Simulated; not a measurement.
Question: Method: Dirac Kohn-Sham, PBE, spin-unpolarised, spherical densities, point nucleus; open shells fill j = l - 1/2 first; computed with a radial shooting solver on a logarithmic mesh with Libxc functionals. Each species is in its NIST ground configuration. Rank Rn, Tl, Ta, Pt, Po, At, Ir, Hg, Pb, Au, Os, W, Bi, Re, Hf by Delta-SCF ionisation energy (eV), largest first.

Answer: Hg 10.701, Rn 10.692, Ir 9.838, Os 9.514, At 9.457, Au 9.427, Pt 9.193, Re 9.160, W 8.766, Ta 8.371, Po 8.205, Pb 7.365, Bi 6.919, Hf 6.695, Tl 5.948.

Timing: 30 timed runs behind this took 0.16 to 0.19 s of wall time each (median 0.18 s), on one thread (processor not recorded).
